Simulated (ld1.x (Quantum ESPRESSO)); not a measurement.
## Es (Z = 99): PAW pseudisation with PBEsol, scalar-relativistic reference atom.

Es, PAW, made with ld1.x (Quantum ESPRESSO) 7.5 (PBEsol, scalar-relativistic). Core [Xe] 4f14, reference 5d10 5f10.5 6s2 6p6 6d0.5 7s2 7p0. Waves: 6s (bound): rcut 1.85, rcutus 2.20 bohr; 7s (bound): rcut 1.85, rcutus 2.20 bohr; 6p (bound): rcut 2.10, rcutus 2.55 bohr; 7p (bound, empty): rcut 2.10, rcutus 2.55 bohr; 5d (bound): rcut 1.10, rcutus 1.20 bohr; 6d (bound): rcut 1.10, rcutus 1.20 bohr; 5f (bound): rcut 0.80, rcutus 0.95 bohr; 5f channel at 4.65 Ry: rcut 0.80, rcutus 0.95 bohr. Local part: all-electron potential smoothed inside 1.70 bohr (lloc = -1). Core correction: Bessel-smoothed model core inside 0.70 bohr. Augmentation charge: PSQ, inside the norm-conserving radii.

Task: Does the generator finish with these settings?

Result: Yes, a potential is produced and its reference levels are reproduced.

Task: Is the overlap operator S = 1 + Σ q|β⟩⟨β| positive definite (Bessel basis up to 400 Ry)?

Result: No: its lowest eigenvalue is -0.118, in the p channel, so the generalised eigenproblem breaks down once the basis is large enough.

Test run stopped at test 1 of 7 (negative rho).

The ghost test of this file was not conclusive. Its overlap operator is not positive definite in a basis up to 400 Ry (lowest eigenvalue p -0.12), so the file is unfit for use: the generalised eigenproblem breaks down once the basis is large enough, and its test numbers describe a broken file.

Timing: the calculation behind this took 1.8 s (wall time) on one thread (processor not recorded).
